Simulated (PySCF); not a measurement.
Isomers of C5H13FSi3.

All values: PBE0/pcSseg-1 (PySCF) at GFN2-xTB geometries, gas phase, one conformer each.

Question: Rank by the lowest Hirshfeld charge on any atom, lowest value first.
A. `[F:1][C@@H:2]1[SiH2:3][CH:4]=[CH:5][SiH2:6][C@@H:7]1[CH2:8][SiH3:9]` with Si6–C7–C8–Si9 168°, F1–C2–Si3–C4 -75°, C2–Si3–C4–C5 -11°, C4–C5–Si6–C7 -16°, C5–Si6–C7–C8 173°
B. `[CH3:1][SiH2:2][C:3]1=[CH:4][CH2:5][SiH2:6][SiH2:7][C@@H:8]1[F:9]` with C1–Si2–C3–C4 -1°, C3–C4–C5–Si6 63°, C4–C5–Si6–Si7 -49°, C5–Si6–Si7–C8 1°, Si6–Si7–C8–F9 172°
C. `[CH3:1][C:2]#[C:3][CH2:4][Si:5]([SiH3:6])([SiH3:7])[CH2:8][F:9]` with C3–C4–Si5–Si6 -67°, C4–Si5–C8–F9 -68°

Answer: B (-0.213 e), A (-0.158 e), C (-0.143 e).

Question: Rank by the highest Hirshfeld charge on any atom, highest value first.
A. `[CH:1]#[C:2][C@H:3]([CH3:4])[CH2:5][SiH2:6][SiH2:7][SiH2:8][F:9]` with C2–C3–C5–Si6 -63°, C3–C5–Si6–Si7 -174°, C5–Si6–Si7–Si8 56°, Si6–Si7–Si8–F9 -43°
B. `[CH3:1][SiH2:2][C:3]1=[CH:4][CH2:5][SiH2:6][C@H:7]1[SiH2:8][F:9]` with C1–Si2–C3–C4 6°, Si6–C7–Si8–F9 -55°, C3–C4–C5–Si6 11°, C4–C5–Si6–C7 -15°, C5–Si6–C7–Si8 -106°, Si2–C3–C7–Si6 167°
C. `[F:1][C@@H:2]1[SiH2:3][CH:4]=[CH:5][SiH2:6][C@@H:7]1[CH2:8][SiH3:9]` with Si6–C7–C8–Si9 168°, F1–C2–Si3–C4 -75°, C2–Si3–C4–C5 -11°, C4–C5–Si6–C7 -16°, C5–Si6–C7–C8 173°
D. `[CH3:1][C:2]#[C:3][CH2:4][Si:5]([SiH3:6])([SiH3:7])[CH2:8][F:9]` with C3–C4–Si5–Si6 -67°, C4–Si5–C8–F9 -68°

Answer: B (+0.411 e), A (+0.340 e), C (+0.328 e), D (+0.222 e).

All values together:

```
                               SMILES  μ (D)  HOMO (eV)  LUMO (eV)  lowest IAO charge (e)  highest IAO charge (e)  lowest Hirshfeld charge (e)  highest Hirshfeld charge (e)
     C[SiH2]C1=CC[SiH2][SiH2][C@@H]1F   2.43      -6.92      -0.30             -0.721 (C)             +0.772 (Si)                   -0.213 (C)                   +0.322 (Si)
      C#C[C@H](C)C[SiH2][SiH2][SiH2]F   0.74      -7.77      -0.97             -0.555 (F)             +0.822 (Si)                   -0.216 (F)                   +0.340 (Si)
F[C@@H]1[SiH2]C=C[SiH2][C@@H]1C[SiH3]   1.41      -7.65      -0.84             -0.532 (C)             +0.742 (Si)                   -0.158 (C)                   +0.328 (Si)
      C[SiH2]C1=CC[SiH2][C@H]1[SiH2]F   2.47      -7.10      -0.37             -0.714 (C)             +1.084 (Si)                   -0.213 (F)                   +0.411 (Si)
          CC#CC[Si]([SiH3])([SiH3])CF   1.45      -7.00      -0.58             -0.517 (C)             +0.469 (Si)                   -0.143 (C)                   +0.222 (Si)
```

Conformers: `[CH3:1][SiH2:2][C:3]1=[CH:4][CH2:5][SiH2:6][SiH2:7][C@@H:8]1[F:9]` with C1–Si2–C3–C4 -1°, C3–C4–C5–Si6 63°, C4–C5–Si6–Si7 -49°, C5–Si6–Si7–C8 1°, Si6–Si7–C8–F9 172°; `[CH:1]#[C:2][C@H:3]([CH3:4])[CH2:5][SiH2:6][SiH2:7][SiH2:8][F:9]` with C2–C3–C5–Si6 -63°, C3–C5–Si6–Si7 -174°, C5–Si6–Si7–Si8 56°, Si6–Si7–Si8–F9 -43°; `[F:1][C@@H:2]1[SiH2:3][CH:4]=[CH:5][SiH2:6][C@@H:7]1[CH2:8][SiH3:9]` with Si6–C7–C8–Si9 168°, F1–C2–Si3–C4 -75°, C2–Si3–C4–C5 -11°, C4–C5–Si6–C7 -16°, C5–Si6–C7–C8 173°; `[CH3:1][SiH2:2][C:3]1=[CH:4][CH2:5][SiH2:6][C@H:7]1[SiH2:8][F:9]` with C1–Si2–C3–C4 6°, Si6–C7–Si8–F9 -55°, C3–C4–C5–Si6 11°, C4–C5–Si6–C7 -15°, C5–Si6–C7–Si8 -106°, Si2–C3–C7–Si6 167°; `[CH3:1][C:2]#[C:3][CH2:4][Si:5]([SiH3:6])([SiH3:7])[CH2:8][F:9]` with C3–C4–Si5–Si6 -67°, C4–Si5–C8–F9 -68°.

Cost: 5 timed runs behind this (PBE0/pcSseg-1 NMR shielding; inputs of 22 atoms) took 67 s to 1.7 min of wall time each (median 70 s), on one thread of various Arm Neoverse and Intel Xeon processors. The hosts were shared, so the times are rough.
